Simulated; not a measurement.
Coulomb parameter of the 6d shell of the bohrium ion Bh2+ in the model configuration [Rn] 5f14 6d4 7s1, as a second difference U = [E(n + 0.5) + E(n - 0.5) - 2 E(n)] / (0.5)^2 with all orbitals relaxed. "Bare": the charge of the atom changes with n. "Screened": the 7s shell takes up the change at fixed total charge, which measures U(6d,6d) + U(7s,7s) - 2 U(6d,7s). All-electron calculation, scalar-relativistic Kohn-Sham, BLYP, spin-unpolarised, spherical densities, point nucleus. Program: a radial shooting solver on a logarithmic mesh with Libxc functionals.

case	configuration	E - E(n) (eV)
start	[Rn] 5f14 6d4 7s1	0.000
bare +0.5	[Rn] 5f14 6d4.5 7s1	-9.482
bare -0.5	[Rn] 5f14 6d3.5 7s1	12.029
screened +0.5	[Rn] 5f14 6d4.5 7s0.5	0.763
screened -0.5	[Rn] 5f14 6d3.5 7s1.5	-0.654

U(bare) = 10.188 eV, U(screened by 7s) = 0.435 eV, against the Slater integral F0(6d,6d) = 12.447 eV with frozen orbitals.

Timing: 5 timed runs behind this needed 0.23 to 0.24 s of wall time each (median 0.24 s), on one thread (processor not recorded).
